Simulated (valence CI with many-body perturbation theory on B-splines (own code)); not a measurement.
Forbidden lines of Rg96+

Level of theory: relativistic CI+MBPT: five valence electrons over a frozen Dirac-Fock core [Ne], radial functions for each j: 11 s, 11 p, 10 d, 8 f, 5 g, 2 h, with the one-electron correlation potential Σ1, the two-electron term Σ2, the three-electron term Σ3, Breit, model QED; selected CI, second order for the rest, scaled by the run's own slope (own B-spline code, finite nucleus).

The last digits are not significant, and no measured levels were compared; by estimate large intervals hold to a few tenths of a per cent, small ones and those within an open d or f shell to about a per cent. Among the levels kept, up to 3900 cm⁻¹ of a level comes from second order outside the variational space, and about a tenth of that is noise between levels of different J, which matters for small intervals. The start configuration was taken from a lighter ion of the sequence.

Lines 51 to 70 of 70 in falling wavelength, among levels below 529.46 Ry, chosen from the decays that carry over 1 % of a level's rate. Wavelengths and rates use the calculated energies. Electric multipoles are in the length gauge, E1 and E2 with the static RPA response of the core. S is in atomic units (e²a₀⁴ for E2 and M2, e²a₀⁶ for E3), for M1 in squared Bohr magnetons. Weak lines are less certain than strong ones. Lines between different terms over intervals too small for the method are left out, as are lines whose strength nearly cancels. The highest levels of a list are the least certain.

Levels are named by their leading jj configuration (3d3/2^4 stands for four electrons in 3d with j = 3/2), which in mixed levels can hold well under half, so a name can repeat and another be missing. Letters in brackets count levels of one name in rising energy.

| λ vac (Å) | Upper | Lower | Type | A (s⁻¹) | S (a.u.) |
| --- | --- | --- | --- | --- | --- |
| 3.481 | (3s 3p1/2^2 3d3/2^2) J=5/2 | (3s^2 3p1/2^2 3d3/2) J=3/2 | E2 | 7.70e+10 | 2.11e-04 |
| 3.478 | (3s 3p1/2^2 3d3/2 3d5/2) J=9/2 | (3s^2 3p1/2^2 3d5/2) J=5/2 | E2 | 4.48e+10 | 2.04e-04 |
| 3.471 | (3s 3p1/2^2 3d3/2 3d5/2) J=5/2 [b] | (3s^2 3p1/2^2 3d5/2) J=5/2 | E2 | 4.59e+10 | 1.24e-04 |
| 3.456 | (3s 3p1/2^2 3d3/2 3d5/2) J=3/2 [b] | (3s^2 3p1/2^2 3d5/2) J=5/2 | E2 | 4.19e+10 | 7.38e-05 |
| 3.446 | (3s 3p1/2^2 3d3/2 3d5/2) J=1/2 | (3s^2 3p1/2^2 3d5/2) J=5/2 | E2 | 4.64e+10 | 4.03e-05 |
| 3.444 | (3s 3p1/2^2 3d3/2^2) J=1/2 | (3s^2 3p1/2^2 3d3/2) J=3/2 | E2 | 5.70e+10 | 4.93e-05 |
| 3.033 | (3s 3p1/2^2 3d3/2 3d5/2) J=5/2 [a] | (3s^2 3p1/2^2 3d3/2) J=3/2 | E2 | 3.48e+10 | 4.78e-05 |
| 3.029 | (3s 3p1/2^2 3p3/2 3d5/2) J=7/2 [a] | (3s^2 3p1/2^2 3p3/2) J=3/2 | E2 | 7.38e+10 | 1.34e-04 |
| 3.022 | (3s 3p1/2^2 3p3/2 3d5/2) J=3/2 [a] | (3s^2 3p1/2^2 3p3/2) J=3/2 | E2 | 1.44e+11 | 1.30e-04 |
| 3.018 | (3s 3p1/2^2 3d5/2^2) J=5/2 | (3s^2 3p1/2^2 3d5/2) J=5/2 | E2 | 7.58e+10 | 1.02e-04 |
| 3.011 | (3s 3p1/2^2 3d3/2 3d5/2) J=5/2 [b] | (3s^2 3p1/2^2 3d3/2) J=3/2 | E2 | 1.21e+11 | 1.60e-04 |
| 3.009 | (3s 3p1/2^2 3d5/2^2) J=7/2 | (3s^2 3p1/2^2 3d5/2) J=5/2 | E2 | 2.51e+11 | 4.42e-04 |
| 3.005 | (3s 3p1/2^2 3d3/2 3d5/2) J=7/2 [b] | (3s^2 3p1/2^2 3d3/2) J=3/2 | E2 | 1.44e+11 | 2.52e-04 |
| 3.002 | (3s 3p1/2^2 3d5/2^2) J=3/2 | (3s^2 3p1/2^2 3d5/2) J=5/2 | E2 | 2.09e+11 | 1.82e-04 |
| 3.000 | (3s 3p1/2^2 3d3/2 3d5/2) J=3/2 [b] | (3s^2 3p1/2^2 3d3/2) J=3/2 | E2 | 1.43e+11 | 1.24e-04 |
| 2.996 | (3s 3p1/2^2 3p3/2 3d5/2) J=1/2 | (3s^2 3p1/2^2 3p3/2) J=3/2 | E2 | 1.24e+11 | 5.34e-05 |
| 2.992 | (3s 3p1/2^2 3d3/2 3d5/2) J=1/2 | (3s^2 3p1/2^2 3d3/2) J=3/2 | E2 | 1.60e+11 | 6.84e-05 |
| 2.980 | (3s 3p1/2^2 3d5/2^2) J=1/2 | (3s^2 3p1/2^2 3d5/2) J=5/2 | E2 | 1.35e+11 | 5.67e-05 |
| 2.080 | (3s^2 3p1/2^2 4p1/2) J=1/2 | (3s^2 3p1/2^2 3p3/2) J=3/2 | E2 | 2.30e+12 | 1.59e-04 |
| 1.747 | (3s^2 3p1/2^2 4p3/2) J=3/2 | (3s^2 3p1/2^2 3p3/2) J=3/2 | E2 | 1.41e+12 | 8.18e-05 |

Time and hardware: the run behind this took 2.6 min on one thread of Arm Neoverse V2. The host was shared with other jobs.
